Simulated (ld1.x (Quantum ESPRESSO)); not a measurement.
**PBEsol ultrasoft dataset for Tb, scalar-relativistic all-electron reference.**

Input for ld1.x (Quantum ESPRESSO) 7.5:

```
&input
   title='Tb', zed=65., rel=1, dft='PBESOL', iswitch=3,
   config='[Xe] 4f9 5d0 6s2 6p0',
   nld=4, rlderiv=4.55, eminld=-5.0, emaxld=5.0, deld=0.02
 /
 &inputp
   pseudotype=3, tm=.true., lloc=-1, rcloc=1.25,
   nlcc=.false.,
   which_augfun='PSQ', rmatch_augfun_nc=.true.,
   file_pseudopw='Tb.UPF', file_wfcaegen='ae.wfc', file_wfcncgen='nc.wfc', file_beta='beta', file_chi='chi', file_wfcusgen='us.wfc'
 /
8
5S  1  0   2.00   0.00  1.70  2.05  0.0
6S  2  0   2.00   0.00  1.70  2.05  0.0
5P  2  1   6.00   0.00  2.20  2.50  0.0
6P  3  1   0.00   0.00  2.20  2.50  0.0
5D  3  2   0.00   0.00  3.95  4.20  0.0
5D  3  2   0.00   0.95  3.95  4.20  0.0
4F  4  3   9.00   0.00  1.30  1.55  0.0
4F  4  3   0.00   0.70  1.30  1.55  0.0
 &test
   configts(1)='4f9 5s2 5p6 5d0 6s2 6p0'
 /
```

Command:

```bash
ld1.x < Tb.in > Tb.out
```

Resulting log (shortened: banner, matrices, multipoles, cross overlaps and the repeated all-electron block are left out):

```
Program LD1 v.7.5
     --------------------------- All-electron run ----------------------------

     Tb
     scalar relativistic calculation

     atomic number is 65.00
     dft =PBESOL   lsd =0 sic =0 latt =0  beta=0.20 tr2=1.0E-14
     Exchange-correlation= PBESOL
                           (   1   4  10   8   0   0   0)
     mesh =1263 r(mesh) =  99.54529 a.u. xmin = -7.00 dx = 0.01250
     1 Ry =  13.60569312 eV, c = 137.03599908

     n l     nl                  e(Ry)          e(Ha)          e(eV)
     1 0     1S 1( 2.00)     -3810.2350     -1905.1175    -51840.8878
     2 0     2S 1( 2.00)      -631.6364      -315.8182     -8593.8515
     2 1     2P 1( 6.00)      -561.3078      -280.6539     -7636.9822
     3 0     3S 1( 2.00)      -140.0765       -70.0382     -1905.8378
     3 1     3P 1( 6.00)      -118.3920       -59.1960     -1610.8054
     4 0     4S 1( 2.00)       -27.7230       -13.8615      -377.1910
     4 1     4P 1( 6.00)       -20.5838       -10.2919      -280.0573
     3 2     3D 1(10.00)       -90.1344       -45.0672     -1226.3415
     5 0     5S 1( 2.00)        -3.4927        -1.7464       -47.5212
     5 1     5P 1( 6.00)        -1.8267        -0.9134       -24.8539
     4 2     4D 1(10.00)       -10.7896        -5.3948      -146.8005
     4 3     4F 1( 9.00)        -0.2258        -0.1129        -3.0716
     5 2     5D 1( 0.00)        -0.0969        -0.0484        -1.3183
     6 0     6S 1( 2.00)        -0.2736        -0.1368        -3.7225
     6 1     6P 1( 0.00)        -0.0848        -0.0424        -1.1538

     final scf error:  7.7E-15 reached in  30 iterations

     Etot =  -23410.029872 Ry,  -11705.014936 Ha, -318509.682433 eV

     Ekin =   25196.564765 Ry,   12598.282382 Ha,  342816.727942 eV
     Encl =  -57221.323930 Ry,  -28610.661965 Ha, -778535.773482 eV
     Eh   =    9118.586760 Ry,    4559.293380 Ha,  124064.693169 eV
     Exc  =    -503.857466 Ry,    -251.928733 Ha,   -6855.330061 eV

     normalization and overlap integrals

     s(1S/1S) =  1.000000  <r> =   0.0215  <r2> =    0.0006  r(max) =   0.0136
     s(2S/2S) =  1.000000  <r> =   0.0915  <r2> =    0.0099  r(max) =   0.0772
     s(2P/2P) =  1.000000  <r> =   0.0809  <r2> =    0.0080  r(max) =   0.0632
     s(3S/3S) =  1.000000  <r> =   0.2395  <r2> =    0.0655  r(max) =   0.2205
     s(3P/3P) =  1.000000  <r> =   0.2382  <r2> =    0.0657  r(max) =   0.2150
     s(4S/4S) =  1.000000  <r> =   0.5416  <r2> =    0.3311  r(max) =   0.5031
     s(4P/4P) =  1.000000  <r> =   0.5738  <r2> =    0.3746  r(max) =   0.5289
     s(3D/3D) =  1.000000  <r> =   0.2166  <r2> =    0.0551  r(max) =   0.1761
     s(5S/5S) =  1.000000  <r> =   1.3263  <r2> =    1.9821  r(max) =   1.1772
     s(5P/5P) =  1.000000  <r> =   1.5733  <r2> =    2.8235  r(max) =   1.3507
     s(4D/4D) =  1.000000  <r> =   0.6239  <r2> =    0.4521  r(max) =   0.5491
     s(4F/4F) =  1.000000  <r> =   0.9100  <r2> =    1.1640  r(max) =   0.5561
     s(5D/5D) =  1.000000  <r> =   3.4268  <r2> =   15.0841  r(max) =   2.1183
     s(6S/6S) =  1.000000  <r> =   4.1444  <r2> =   19.5540  r(max) =   3.4925
     s(6P/6P) =  1.000000  <r> =   5.9048  <r2> =   40.3329  r(max) =   4.8337

     ------------------------ End of All-electron run ------------------------

     --------------------- Generating US pseudopotential ---------------------

      Generating local potential from pseudized AE potential:
      Matching radius rcloc =   1.2500

      Local pseudo, rcloc= 1.253 Estimated cut-off energy=    15.84 Ry
      Wfc-us  5S rcutus= 2.066  Estimated cut-off energy=    12.79 Ry
      Wfc-us  6S rcutus= 2.066  Estimated cut-off energy=    25.52 Ry
      Wfc-us  5P rcutus= 2.523  Estimated cut-off energy=    13.41 Ry
      Wfc-us  6P rcutus= 2.523  Estimated cut-off energy=    24.80 Ry
      Wfc-us  5D rcutus= 4.160  Estimated cut-off energy=     6.64 Ry
      Wfc-us  5D rcutus= 4.160  Estimated cut-off energy=     6.27 Ry
      Wfc-us  4F rcutus= 1.569  Estimated cut-off energy=    64.75 Ry
      Wfc-us  4F rcutus= 1.569  Estimated cut-off energy=   101.79 Ry

     Q pseudized with Bessel functions
     Expected ecutrho=     344.1924 due to l1=  3   l2=  3

     ------------------- End of pseudopotential generation -------------------

     Computing logarithmic derivative in   4.56940
     Computing logarithmic derivative in   4.56940
     Computing the partial wave expansion
     R is outside the sphere for l=    0 j= 0.00
     R is outside the sphere for l=    0 j= 0.00
     R is outside the sphere for l=    1 j= 0.00
     R is outside the sphere for l=    1 j= 0.00
     R is outside the sphere for l=    2 j= 0.00
     R is outside the sphere for l=    2 j= 0.00
     R is outside the sphere for l=    3 j= 0.00
     R is outside the sphere for l=    3 j= 0.00

     ---------------------- Testing the pseudopotential ----------------------

     Tb
     scalar relativistic calculation

     atomic number is 65.00   valence charge is 19.00
     dft =PBESOL   lsd =0 sic =0 latt =0  beta=0.20 tr2=1.0E-14
     mesh =1263 r(mesh) =  99.54529 xmin = -7.00 dx = 0.01250

     n l     nl             e AE (Ry)        e PS (Ry)    De AE-PS (Ry)
     4 3     4F   1( 9.00)       -0.22576       -0.22584        0.00008
     1 0     5S   1( 2.00)       -3.49275       -3.49267       -0.00008
     2 1     5P   1( 6.00)       -1.82673       -1.82668       -0.00005
     3 2     5D   1( 0.00)       -0.09690       -0.09687       -0.00002
     2 0     6S   1( 2.00)       -0.27360       -0.27358       -0.00001
     3 1     6P   1( 0.00)       -0.08480       -0.08479       -0.00001

     eps = 7.7E-15  iter = 17

     Etot =  -23410.029872 Ry,  -11705.014936 Ha, -318509.682433 eV
     Etotps =  -261.338133 Ry,    -130.669066 Ha,   -3555.686435 eV

     Ekin =      51.397397 Ry,      25.698698 Ha,     699.297205 eV
     Encl =    -688.054052 Ry,    -344.027026 Ha,   -9361.452284 eV
     Ehrt =     249.114144 Ry,     124.557072 Ha,    3389.370596 eV
     Ecxc =     -26.637881 Ry,     -13.318941 Ha,    -362.426841 eV
     Epseu=     152.842260 Ry,      76.421130 Ha,    2079.524890 eV

     ---------------------- End of pseudopotential test ----------------------
```

Note: ghost state, extra bound levels that the all-electron valence spectrum of the same l lacks: s at -122.4 eV (p not tested). A true bound ghost makes a file unfit for plane-wave use. Its overlap operator is not positive definite in a basis up to 400 Ry (lowest eigenvalue p -0.39), so the file is unfit for use: the generalised eigenproblem breaks down once the basis is large enough, and its test numbers describe a broken file.

Generation and configuration tests took about 2.4 s on one core of a shared server CPU.

Transferability test of the new file with ld1.x, input:

```
&input
   title='Tb', zed=65., rel=1, dft='PBESOL', iswitch=2,
   config='[Xe] 4f9 5d0 6s2 6p0'
 /
 &test
   file_pseudo='Tb.UPF', nconf=8,
   configts(1)='4f9 5s2 5p6 5d0 6s2 6p0',
   configts(2)='4f9 5s2 5p6 5d0 6s1 6p0',
   configts(3)='4f9 5s2 5p6 5d0 6s0 6p0',
   configts(4)='4f8 5s2 5p6 5d0 6s0 6p0',
   configts(5)='4f9 5s2 5p6 5d0 6s0 6p1',
   configts(6)='4f9 5s2 5p6 5d0 6s1 6p1',
   configts(7)='4f8 5s2 5p6 5d1 6s2 6p0',
   configts(8)='4f9 5s2 5p6 5d0 6s0 6p2'
 /
```

```bash
ld1.x < Tb.test.in > Tb.test.out
```

Pseudopotential blocks of its output, shortened (energy terms left out; the distinct warnings before each block abridged to one line each):

```
     ---------------------- Testing the pseudopotential ----------------------

     n l     nl             e AE (Ry)        e PS (Ry)    De AE-PS (Ry)
     4 3     4F   1( 9.00)       -0.22576       -0.22584        0.00008
     1 0     5S   1( 2.00)       -3.49275       -3.49267       -0.00008
     2 1     5P   1( 6.00)       -1.82673       -1.82668       -0.00005
     3 2     5D   1( 0.00)       -0.09690       -0.09687       -0.00003
     2 0     6S   1( 2.00)       -0.27360       -0.27358       -0.00001
     3 1     6P   1( 0.00)       -0.08480       -0.08479       -0.00001

     eps = 7.4E-15  iter = 18

     Etot =  -23410.029872 Ry,  -11705.014936 Ha, -318509.682433 eV
     Etotps =  -261.338130 Ry,    -130.669065 Ha,   -3555.686399 eV

     ---------------------- End of pseudopotential test ----------------------

          Warning: convergence not achieved
     Warning: n=1, l=0 expected 0 nodes, found 1
     Warning: n=4, l=3 expected 0 nodes, found 1
     ---------------------- Testing the pseudopotential ----------------------

     n l     nl             e AE (Ry)        e PS (Ry)    De AE-PS (Ry)
     4 3     4F   1( 9.00)       -0.69342       -0.76272        0.06930  !
     1 0     5S   1( 2.00)       -3.96553       -3.92392       -0.04161  !
     2 1     5P   1( 6.00)       -2.29830       -2.28642       -0.01188  !
     3 2     5D   1( 0.00)       -0.51242       -0.50214       -0.01027  !
     2 0     6S   1( 1.00)       -0.64166       -0.63499       -0.00666  !
     3 1     6P   1( 0.00)       -0.39401       -0.38567       -0.00834  !

     eps = 4.1E-01  iter =201

     Etot =  -23409.575763 Ry,  -11704.787881 Ha, -318503.503969 eV
     Etotps =  -263.506724 Ry,    -131.753362 Ha,   -3585.191616 eV
     dEtot_ae =       0.454109 Ry
     dEtot_ps =      -2.168593 Ry,   Delta E=       2.622702 Ry

     ---------------------- End of pseudopotential test ----------------------
```

The test run then stopped with an error in chargeps: “negative rho”.
